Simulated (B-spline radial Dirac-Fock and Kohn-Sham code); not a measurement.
**Relativistic shifts of the levels of No⁹⁵⁺**

System: the No⁹⁵⁺ ion in the configuration [He] 2s2 2p3.

Both columns are ΔSCF binding energies of the configuration average from a B-spline atomic structure program: non-relativistic Hartree-Fock with a point nucleus, and Dirac-Fock with a finite nucleus and the Coulomb interaction alone, averaged over the two j levels with weights 2j+1.

```
shell  Hartree-Fock (eV)  Dirac-Fock (eV)  shift (eV)  shift (%)
   1s           136832.6         163097.8   +26265.21     +19.20
   2s            32682.4          40720.6    +8038.16     +24.59
   2p            32353.9          35591.1    +3237.24     +10.01
```

Relativity binds 1s, 2s, 2p more strongly, among those listed most of all 2s in relative terms.

Values without a named source are computed, but for edge energies of neutral atoms, which are taken from tables.
